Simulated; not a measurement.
Species: Si II. Configuration: [Ne] 3s2 4s1 (not the ground configuration).

Calculated with a radial shooting solver on a logarithmic mesh with Libxc functionals: non-relativistic Kohn-Sham, LDA (Slater exchange, VWN5 correlation), spin-polarised, spherical densities, point nucleus; open shells are filled with parallel spins first.

Energy parts (eV):
total: -7826.699
kinetic: 7808.324
electron-nucleus: -18506.011
Hartree: 3392.366
exchange-correlation: -521.378

Orbitals (lengths in bohr, moments of r in powers of bohr; r(max) is where P^2 peaks):
orbital  occ.  eigenvalue (eV)   r(max)     <r>
1s up       1        -1789.379  0.07321  0.1120
1s down     1        -1789.346  0.07321  0.1120
2s up       1        -153.2000   0.4572  0.5718
2s down     1        -153.1595   0.4573  0.5717
2p up       3        -110.7951   0.3872  0.5379
2p down     3        -110.7535   0.3872  0.5377
3s up       1         -22.9133    1.697   1.982
3s down     1         -22.7469    1.698   1.976
3p up       0         -15.1866    1.922   2.314
3p down     0         -14.9770    1.921   2.290
3d up       0          -6.2159    2.815   3.595
3d down     0          -5.7986    2.691   3.500
4s up       1          -6.6094    4.731   5.083
4s down     0          -6.0204    4.753   5.181
4f up       0          -1.7251    7.137   8.351
4f down     0          -1.4610    8.068   9.454
5s up       0          -2.3632    9.673   9.933
5s down     0          -2.2238    10.03   10.31

The highest occupied level is 4s up at -6.609 eV. The configuration is held as typed, so some empty levels lie below it. The electron density at the nucleus is 1758 e/bohr^3. Spin moment in Bohr magnetons: 1. The density falls to 0.001 e/bohr^3 at r = 4.75 bohr. Summed over all electrons, <r^2> = 41.02 bohr^2, which gives a Langevin (diamagnetic) susceptibility term of -32.5 x 10^-6 cm^3/mol.

Cost: the calculation behind this took 0.17 s (wall time) on one thread (processor not recorded).
